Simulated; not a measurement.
Values are calculated unless marked as measured or tabulated.
Problem. All-electron atom: Es23+ in [Xe] 4f14 5d8. Code: a radial shooting solver on a logarithmic mesh with Libxc functionals. Model: scalar-relativistic Kohn-Sham, r2SCAN, spin-polarised, spherical densities, finite nucleus; open shells are filled with parallel spins first (spin-orbit coupling, left out, can overturn this in heavy ions); meta-GGA in the generalised Kohn-Sham scheme; Fermi nuclear charge, rms radius 5.85 fm (estimated from 0.836 A^(1/3) + 0.57 fm). Some entries of the table are withheld. Estimate them.

orbital,occ.,eigenvalue (eV),r(max) (bohr)
1s down,1,-139695.6,0.007063
1s up,1,-139695.6,0.007063
2s up,1,-27374.90,0.04295
2s down,1,-27373.96,0.04295
2p up,3,-22211.74,0.03756
2p down,3,-22210.93,0.03756
3s up,1,-7500.187,0.1222
3s down,1,-7499.984,0.1222
3p up,3,-6086.457,0.1268
3p down,3,-6086.194,0.1268
3d up,5,-4993.513,0.1042
3d down,5,-4992.896,0.1042
4s up,1,-2397.739,0.2708
4s down,1,-2397.066,0.2709
4p up,3,-1934.290,0.2927
4p down,3,-1933.797,0.2927
4d up,5,-1514.715,0.2949
4d down,5,-1514.054,0.2950
4f up,7,-1090.125,0.2525
4f down,7,-1089.354,0.2525
5s up,1,-946.5288,0.5476
5s down,1,-943.2689,0.5466
5p up,3,-790.7086,0.6057
5p down,3,-786.9080,0.6051
5d up,5,(1),(2)
5d down,3,(3),(4)

Solution. 
(1) 5d up eigenvalue (eV): -635.1823
(2) 5d up r(max) (bohr): 0.6600
(3) 5d down eigenvalue (eV): -631.2574
(4) 5d down r(max) (bohr): 0.6597

Timing: the run behind this took 0.33 s (wall time) on one thread (processor not recorded).
